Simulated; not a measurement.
Consider the redistribution: `NB[SeH]` + `[OH][AlH][CH2][SeH]` → `[OH][AlH][BH][SeH]` + `NC[SeH]`.

Calculated with an electronic-structure code (gas phase, PBE0-D4/def2-TZVP geometries, no zero-point term in ΔE). CBS: MP2 limit from def2 TZ/QZ plus the TZ coupled-cluster correction, frozen cores. Functionals use def2-TZVPP. B3LYP here is the variant with VWN-RPA as its local correlation; programs differ in this. HSE06 is defined as in plane-wave codes. For Se outer-core shells are correlated without core-valence functions, which leaves a few kJ/mol of doubt a bond. Scalar relativity is left out up to krypton. One conformer a species, not always the lowest. Close contacts that the SMILES don't draw, and that count in the energies: Se···Al 2.72 Å in `[OH][AlH][CH2][SeH]`.

```
             level  ΔE (kcal/mol)  difference from CCSD(T)/CBS
       LDA (SPW92)           52.8                          0.2
            PBE-D4           51.1                         -1.5
         revPBE-D4           50.3                         -2.3
           BLYP-D4           51.5                         -1.1
         r2SCAN-D4           54.7                          2.1
            B97M-V           53.3                          0.7
           PBE0-D4           52.3                         -0.3
          B3LYP-D4           52.6                          0.0
        r2SCAN0-D4           55.1                          2.5
          HSE06-D4           52.3                         -0.3
          BHLYP-D4           53.7                          1.1
      CAM-B3LYP-D4           53.4                          0.8
           ωB97X-V           52.1                         -0.5
           ωB97M-V           54.4                          1.8
            B2PLYP           53.4                          0.8
          PBE-QIDH           53.8                          1.2
               PBE           50.9                         -1.7
              BLYP           51.2                         -1.4
            r2SCAN           54.7                          2.1
              PBE0           52.2                         -0.4
             B3LYP           52.4                         -0.2
           r2SCANh           54.8                          2.2
           r2SCAN0           55.0                          2.4
             HSE06           52.2                         -0.4
             BHLYP           53.5                          0.9
         CAM-B3LYP           53.3                          0.7
           LC-ωPBE           53.5                          0.9
RPA@PBE/def2-TZVPP           49.7                         -2.9
       HF/def2-SVP           52.8                          0.2
      MP2/def2-SVP           55.1                          2.5
  CCSD(T)/def2-SVP           51.8                         -0.8
     HF/def2-TZVPP           52.9                          0.3
    MP2/def2-TZVPP           55.2                          2.6
SCS-MP2/def2-TZVPP           53.7                          1.1
   CCSD/def2-TZVPP           52.4                         -0.2
    MP2/def2-QZVPP           55.4                          2.8
SCS-MP2/def2-QZVPP           54.0                          1.4
      HF/CBS(def2)           52.9                          0.3
     MP2/CBS(def2)           55.6                          3.0
    CCSD/CBS(def2)           52.7                          0.1
       CCSD(T)/CBS           52.6                            0
```

Largest T1 diagnostic among the species: 0.014.

Leaving LDA and LC-ωPBE aside and taking each functional with its dispersion term where it has one, the values spread over 4.8 kcal/mol, from revPBE-D4 to r2SCAN0-D4. LDA lies +1.9 kcal/mol from PBE without D4. At CCSD(T), def2-SVP lies −0.8 kcal/mol from the extrapolated value and def2-TZVPP −0.4 kcal/mol.

CCSD(T)/CBS has its own doubt, a few kJ/mol and more with outer-core shells, so smaller differences from it don't rank the levels.

Wall times of runs on species here (7 to 9 atoms): revPBE-D4/def2-TZVPP single point (4 runs), 1.8 to 2.4 s each; LC-wPBE/def2-TZVPP single point (4 runs), 2.4 to 2.9 s each; B3LYP-D4/def2-TZVPP single point (4 runs), 3.4 to 6 s each; r2SCAN0-D4/def2-TZVPP single point (4 runs), 4.3 to 6 s each; MP2/def2-QZVPP single point (4 runs), 17 to 26 s each; PBE0-D4/def2-TZVP vibrational analysis (4 runs), 86 s to 2 min each. They ran on 2 to 4 threads of AMD EPYC 9B14 or Arm Neoverse V1 (where recorded). Some hosts were shared, so the times are rough. The program was a development build.
